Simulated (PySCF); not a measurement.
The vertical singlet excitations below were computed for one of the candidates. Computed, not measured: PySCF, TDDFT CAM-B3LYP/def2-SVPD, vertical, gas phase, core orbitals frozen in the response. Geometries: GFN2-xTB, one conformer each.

```csv
state,E (eV),f
S1,6.71,0.021
S2,7.04,0.416
S3,7.32,0.043
S4,7.85,0.068
S5,8.04,0.018
S6,8.17,0.012
S7,8.38,0.070
S8,8.63,0.054
```

Triplets computed (Tamm–Dancoff): 4.41, 6.54, 7.19 eV.

Question: Which structure fits?
A. `FCC[SiH2][SiH2]S[SiH3]`
B. `C=C(F)C[SiH2]C`
C. `[SiH3]c1cccpc1`
D. `C[SiH2]SC[Si@@H](F)[SiH3]`

Answer: B. Its S1, at 6.71 eV, is the highest among the candidates; the nearest of the others has S1 at 5.52 eV. S1 is HOMO→LUMO+1 (65%), HOMO→LUMO (18%), HOMO→LUMO+2 (11%). Löwdin shares by element: HOMO carbon 73% or more, fluorine 8% (atoms not listed hold the other 18%); LUMO silicon 29%, carbon 19% or more, hydrogen 14% or more (atoms not listed hold the other 37%). At the same level the other candidates give, for their lowest levels:
- `FCC[SiH2][SiH2]S[SiH3]`: 5.52 eV (f 0.017); 6.06 eV (f 0.001); 6.21 eV (f 0.006); 6.66 eV (f 0.016); 6.78 eV (f 0.014); T1 5.16 eV; HOMO -8.20, LUMO 0.43 eV
- `C[SiH2]SC[Si@@H](F)[SiH3]`: 5.44 eV (f 0.005); 5.86 eV (f 0.004); 6.28 eV (f 0.008); 6.62 eV (f 0.011); 6.97 eV (f 0.007); T1 5.19 eV; HOMO -8.25, LUMO 0.31 eV
- `[SiH3]c1cccpc1`: 4.82 eV (f 0.007); 4.99 eV (f 0.018); 5.17 eV (f 0.101); 5.48 eV (f 0.000); 5.99 eV (f 0.001); T1 3.21 eV; HOMO -8.32, LUMO -0.53 eV

Conformer computed: `[CH2:1]=[C:2]([F:3])[CH2:4][SiH2:5][CH3:6]`: C1–C2–C4–Si5 -107°, C2–C4–Si5–C6 -179°.

Without π bonds the low states are Rydberg-like; a valence basis with one diffuse set may place them up to an eV too high.

Time and hardware: 4 timed runs behind this (TDDFT CAM-B3LYP/def2-SVPD; inputs of 14 to 18 atoms) took 45 s to 2.1 min of wall time each, on one thread of various Arm Neoverse processors (where recorded). Some hosts were shared with other jobs.
